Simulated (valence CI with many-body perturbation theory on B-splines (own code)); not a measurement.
# E1 line list for Fr⁷²⁺

Level of theory: valence CI with perturbative core correlation (CI+MBPT): five valence electrons over a frozen Dirac-Fock core [Ne], radial functions for each j: 9 s, 9 p, 8 d, 6 f, 3 g, 1 h, with the one-electron correlation potential Σ1, the two-electron term Σ2, the three-electron term Σ3, Breit, model QED; selected CI, second order for the rest (own B-spline code, finite nucleus).

The last digits are not significant, and no measured levels were compared; by estimate large intervals hold to a few tenths of a per cent, small ones and those within an open d or f shell to about a per cent. Among the levels kept, up to 620 cm⁻¹ of a level comes from second order outside the variational space, and about a tenth of that is noise between levels of different J, which matters for small intervals.

Lines 151 to 200 of 209 in falling wavelength, among levels below 117.39 Ry, chosen from the strongest by gf and those to the six lowest levels. Wavelengths and rates use the calculated energies. Electric multipoles are in the length gauge, E1 and E2 with the static RPA response of the core. Weak lines are less certain than strong ones. Lines between different terms over intervals too small for the method are left out, as are lines whose strength nearly cancels. The highest levels of a list are the least certain.

Levels are named by their leading jj configuration (3d3/2^4 stands for four electrons in 3d with j = 3/2), which in mixed levels can hold well under half, so a name can repeat and another be missing. Letters in brackets count levels of one name in rising energy.

```csv
λ vac (Å),Upper,Lower,A (s⁻¹),S (a.u.)
15.51,(3s 3p1/2^2 3d3/2^2) J=5/2,(3s^2 3p1/2 3p3/2^2) J=5/2,3.30e+06,3.64e-08
15.50,(3s 3p1/2^2 3p3/2 3d3/2) J=5/2 [a],(3s^2 3p1/2^2 3d5/2) J=5/2,4.71e+08,5.19e-06
15.49,(3s 3p1/2^2 3d3/2^2) J=3/2,(3s^2 3p1/2 3p3/2^2) J=3/2,7.92e+04,5.82e-10
15.45,(3s 3p1/2^2 3p3/2 3d3/2) J=3/2 [a],(3s^2 3p1/2^2 3d5/2) J=5/2,2.35e+08,1.72e-06
15.25,(3s 3p1/2^2 3d3/2^2) J=5/2,(3s^2 3p1/2 3p3/2^2) J=3/2,1.47e+08,1.55e-06
15.23,(3s 3p1/2^2 3p3/2 3d3/2) J=7/2,(3s^2 3p1/2^2 3d5/2) J=5/2,3.92e+10,5.48e-04
14.85,(3s 3p1/2^2 3p3/2 3d3/2) J=3/2 [b],(3s^2 3p1/2^2 3d5/2) J=5/2,6.79e+09,4.39e-05
14.69,(3s 3p1/2^2 3p3/2 3d3/2) J=5/2 [b],(3s^2 3p1/2^2 3d5/2) J=5/2,1.01e+10,9.51e-05
14.14,(3s^2 3p1/2 3d3/2^2) J=5/2,(3s^2 3p1/2^2 3d5/2) J=5/2,1.88e+09,1.57e-05
13.28,(3s^2 3p1/2 3d3/2^2) J=3/2,(3s^2 3p1/2^2 3d5/2) J=5/2,1.27e+10,5.86e-05
12.53,(3s 3p1/2^2 3p3/2 3d3/2) J=5/2 [a],(3s^2 3p1/2^2 3d3/2) J=3/2,2.15e+10,1.25e-04
12.50,(3s 3p1/2^2 3p3/2 3d3/2) J=3/2 [a],(3s^2 3p1/2^2 3d3/2) J=3/2,2.15e+11,8.30e-04
12.48,(3s 3p1/2^2 3p3/2 3d5/2) J=5/2 [a],(3s^2 3p1/2^2 3d5/2) J=5/2,8.09e+11,4.66e-03
12.48,(3s 3p1/2^2 3p3/2^2) J=5/2,(3s^2 3p1/2^2 3p3/2) J=3/2,1.29e+12,7.41e-03
12.46,(3s 3p1/2^2 3p3/2 3d3/2) J=1/2 [a],(3s^2 3p1/2^2 3d3/2) J=3/2,2.37e+10,4.53e-05
12.38,(3s 3p1/2^2 3p3/2 3d5/2) J=7/2 [a],(3s^2 3p1/2^2 3d5/2) J=5/2,1.50e+11,1.12e-03
12.32,(3s 3p1/2^2 3p3/2 3d5/2) J=3/2 [a],(3s^2 3p1/2^2 3d5/2) J=5/2,5.86e+11,2.16e-03
12.15,(3s 3p1/2^2 3p3/2 3d5/2) J=7/2 [b],(3s^2 3p1/2^2 3d5/2) J=5/2,3.79e+12,2.68e-02
12.11,(3s 3p1/2^2 3p3/2 3d3/2) J=3/2 [b],(3s^2 3p1/2^2 3d3/2) J=3/2,2.12e+12,7.44e-03
12.08,(3s 3p1/2^2 3p3/2^2) J=3/2,(3s^2 3p1/2^2 3p3/2) J=3/2,2.49e+12,8.69e-03
12.02,(3s 3p1/2^2 3p3/2^2) J=1/2,(3s^2 3p1/2^2 3p3/2) J=3/2,2.35e+12,4.03e-03
12.00,(3s 3p1/2^2 3p3/2 3d3/2) J=5/2 [b],(3s^2 3p1/2^2 3d3/2) J=3/2,2.94e+12,1.51e-02
11.95,(3s 3p1/2^2 3p3/2 3d5/2) J=5/2 [b],(3s^2 3p1/2^2 3d5/2) J=5/2,1.32e+12,6.66e-03
11.91,(3s 3p1/2^2 3p3/2 3d5/2) J=3/2 [b],(3s^2 3p1/2^2 3d5/2) J=5/2,2.74e+12,9.16e-03
11.91,(3s 3p1/2^2 3p3/2 3d3/2) J=1/2 [b],(3s^2 3p1/2^2 3d3/2) J=3/2,4.79e+12,7.99e-03
11.87,(3s^2 3p1/2 3p3/2 3d3/2) J=5/2 [a],(3s^2 3p1/2^2 3p3/2) J=3/2,1.65e+09,8.20e-06
11.84,(3s^2 3p1/2 3d3/2 3d5/2) J=7/2 [a],(3s^2 3p1/2^2 3d5/2) J=5/2,2.54e+11,1.66e-03
11.82,(3s^2 3p1/2 3p3/2 3d3/2) J=1/2 [a],(3s^2 3p1/2^2 3p3/2) J=3/2,3.25e+08,5.30e-07
11.80,(3s^2 3p1/2 3p3/2 3d3/2) J=3/2 [a],(3s^2 3p1/2^2 3p3/2) J=3/2,1.25e+12,4.05e-03
11.78,(3s^2 3p1/2 3d3/2 3d5/2) J=5/2 [a],(3s^2 3p1/2^2 3d5/2) J=5/2,6.68e+11,3.23e-03
11.70,(3s^2 3p1/2 3d3/2 3d5/2) J=3/2 [a],(3s^2 3p1/2^2 3d5/2) J=5/2,1.12e+11,3.54e-04
11.63,(3s^2 3p1/2 3d3/2^2) J=5/2,(3s^2 3p1/2^2 3d3/2) J=3/2,1.07e+13,4.99e-02
11.34,(3s^2 3p3/2^3) J=3/2,(3s^2 3p1/2^2 3d5/2) J=5/2,2.00e+08,5.75e-07
11.30,(3s^2 3p1/2 3p3/2 3d3/2) J=5/2 [b],(3s^2 3p1/2^2 3p3/2) J=3/2,1.21e+13,5.16e-02
11.19,(3s^2 3p1/2 3d3/2 3d5/2) J=5/2 [b],(3s^2 3p1/2^2 3d5/2) J=5/2,2.01e+13,8.36e-02
11.15,(3s^2 3p1/2 3d3/2 3d5/2) J=7/2 [b],(3s^2 3p1/2^2 3d5/2) J=5/2,1.64e+13,9.00e-02
11.15,(3s^2 3p1/2 3p3/2 3d3/2) J=1/2 [b],(3s^2 3p1/2^2 3p3/2) J=3/2,1.72e+13,2.35e-02
11.12,(3s^2 3p1/2 3p3/2 3d3/2) J=3/2 [b],(3s^2 3p1/2^2 3p3/2) J=3/2,2.55e+13,6.93e-02
11.10,(3s^2 3p1/2 3d3/2^2) J=1/2,(3s^2 3p1/2^2 3d3/2) J=3/2,1.63e+13,2.20e-02
11.07,(3s^2 3p1/2 3d3/2 3d5/2) J=3/2 [b],(3s^2 3p1/2^2 3d5/2) J=5/2,2.05e+13,5.50e-02
11.04,(3s^2 3p1/2 3d3/2^2) J=3/2,(3s^2 3p1/2^2 3d3/2) J=3/2,2.59e+13,6.87e-02
10.49,(3s 3p1/2^2 3p3/2 3d5/2) J=5/2 [a],(3s^2 3p1/2^2 3d3/2) J=3/2,3.59e+08,1.23e-06
10.37,(3s 3p1/2^2 3p3/2 3d5/2) J=3/2 [a],(3s^2 3p1/2^2 3d3/2) J=3/2,3.15e+11,6.94e-04
10.13,(3s 3p1/2^2 3p3/2 3d5/2) J=1/2,(3s^2 3p1/2^2 3d3/2) J=3/2,1.73e+10,1.77e-05
10.11,(3s 3p1/2^2 3p3/2 3d5/2) J=5/2 [b],(3s^2 3p1/2^2 3d3/2) J=3/2,2.68e+08,8.21e-07
10.08,(3s 3p1/2^2 3p3/2 3d5/2) J=3/2 [b],(3s^2 3p1/2^2 3d3/2) J=3/2,1.05e+10,2.13e-05
10.05,(3s^2 3p1/2 3p3/2 3d5/2) J=3/2 [a],(3s^2 3p1/2^2 3p3/2) J=3/2,7.06e+10,1.42e-04
10.02,(3s^2 3p1/2 3p3/2 3d5/2) J=5/2 [a],(3s^2 3p1/2^2 3p3/2) J=3/2,2.09e+10,6.21e-05
9.984,(3s^2 3p1/2 3d3/2 3d5/2) J=5/2 [a],(3s^2 3p1/2^2 3d3/2) J=3/2,8.87e+08,2.61e-06
9.927,(3s^2 3p1/2 3d3/2 3d5/2) J=3/2 [a],(3s^2 3p1/2^2 3d3/2) J=3/2,5.77e+10,1.12e-04
```

Time and hardware: the run behind this took 2.7 min (wall time) on one thread of Arm Neoverse V2. The host was shared with other jobs.
